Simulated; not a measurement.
Consider the redistribution: `OB(O)O[SiH3]` + `CO[Si](F)(F)F` → `COB(O)O[SiH3]` + `O[Si](F)(F)F`.

Calculated with an electronic-structure code (gas phase, PBE0-D4/def2-TZVP geometries, no zero-point term in ΔE). CCSD(T)/CBS adds triple-zeta CCSD(T) − MP2 to the extrapolated MP2 energy (def2 sets, frozen cores). Functionals use def2-TZVPP. Each species was taken in one conformer, which may not be the lowest.

| species | PBE0 energy (Eh) |
| --- | --- |
| `OB(O)O[SiH3]` | -542.94389 |
| `CO[Si](F)(F)F` | -704.07039 |
| `COB(O)O[SiH3]` | -582.19758 |
| `O[Si](F)(F)F` | -664.81203 |

(1) Work out ΔE.

Largest T1 diagnostic among the species: 0.012.

Answers

(1) ΔE = (-582.19758) + (-664.81203) − (-542.94389) − (-704.07039) = 0.00467 Eh = +12.3 kJ/mol. CCSD(T)/CBS gives +11.3 kJ/mol.

In def2-TZVPP, CCSD(T) changes the Hartree–Fock value by −6.6 kJ/mol (the triples alone add −1.2 kJ/mol) and MP2 changes it by −6.8 kJ/mol.

Wall-clock times of runs on species here: PBE0-D4/def2-TZVP vibrational analysis (3 runs), 46 s to 1.9 min each. They ran on 2 to 4 threads of Arm Neoverse V1 or Intel Xeon Platinum 8488C (where recorded). Some shared hosts; development build.
